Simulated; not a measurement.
The numbers below are computed, except where a source is named.
Neutral iridium, 77 electrons, occupied as [Xe] 4f14 5d7 6s2. Level of theory: Dirac Kohn-Sham, LDA (Slater exchange, Perdew-Zunger correlation), spin-unpolarised, spherical densities, point nucleus; open shells fill j = l - 1/2 first (a radial shooting solver on a logarithmic mesh with Libxc functionals).

Normalised radial functions P(r) = r R(r) (large component), r in bohr:

```
   r/bohr * 4f7/2, o 6p3/2 (the largest magnitude, 1.35, reaches the edge; | marks zero, & curves that meet)
  0.00145                             &
 0.001997                             &
 0.002772                             &
 0.003817                             &
 0.005257                             &
 0.007239                             &
  0.00997                             &
  0.01373                             &
  0.01891                             *o
  0.02604                             *o
  0.03614                             *o
  0.04978                             |&
  0.06855                             o *
   0.0944                            o|   *
     0.13                           o |       *
    0.179                            o|             *
   0.2465                             |o                    *
   0.3395                             | o                        *
   0.4713                             |o                         *
   0.6491                           o |                    *
   0.8939                         o   |            *
    1.231                           o |     *
    1.695                             | *o
    2.334                             *      o
    3.215                             *         o
    4.427                             *        o
    6.146                             *      o
    8.464                             *  o
    11.66                             *o
    16.05                             &
```

4f7/2: eigenvalue -60.673 eV, 0 radial nodes, <r> = 0.539 bohr, 90 % of the charge inside 0.876 bohr. 6p3/2 (empty): eigenvalue -1.187 eV, 4 radial nodes at r = 0.0775, 0.222, 0.538, 1.43 bohr, <r> = 4.66 bohr, 90 % of the charge inside 7.29 bohr.

Timing: the run behind this needed 0.24 s of wall time on one thread (processor not recorded).
